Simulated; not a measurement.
Bi+, configuration [Hg] 6p(up 1, down 1) (spins set by hand, not the high-spin state). All-electron calculation, scalar-relativistic Kohn-Sham, r2SCAN, spin-polarised, spherical densities, finite nucleus; meta-GGA in the generalised Kohn-Sham scheme; Fermi nuclear charge, rms radius 5.5211 fm. Program: a radial shooting solver on a logarithmic mesh with Libxc functionals.

Normalised radial functions P(r) = r R(r), r in bohr:

r	5d	6p
0.001763	0.0001	0.0024
0.00239	0.0001	0.0040
0.003239	0.0003	0.0065
0.004389	0.0006	0.0105
0.005949	0.0014	0.0167
0.008062	0.0031	0.0262
0.01101	0.0070	0.0403
0.01493	0.0151	0.0585
0.02023	0.0313	0.0794
0.02742	0.0620	0.0970
0.03716	0.1152	0.0993
0.05036	0.1952	0.0699
0.06825	0.2902	-0.0005
0.09324	0.3544	-0.0946
0.1264	0.2982	-0.1412
0.1713	0.0560	-0.0687
0.2321	-0.3044	0.1026
0.3146	-0.5210	0.2037
0.4263	-0.3201	0.0710
0.5824	0.2750	-0.2108
0.7893	0.8406	-0.3167
1.07	1.0175	-0.0834
1.45	0.7979	0.3287
1.965	0.4428	0.6309
2.663	0.1749	0.6622
3.638	0.0446	0.4599
4.93	0.0067	0.2133
6.682	0.0005	0.0609
9.056	0.0000	0.0094

5d: eigenvalue -36.023 eV, 2 radial nodes at r = 0.180, 0.511 bohr, <r> = 1.23 bohr, 90 % of the charge inside 1.85 bohr. 6p: eigenvalue -11.500 eV, 4 radial nodes at r = 0.0681, 0.195, 0.463, 1.14 bohr, <r> = 2.78 bohr, 90 % of the charge inside 4.10 bohr.

The calculation behind this took 5.6 s of wall time on one thread (processor not recorded).
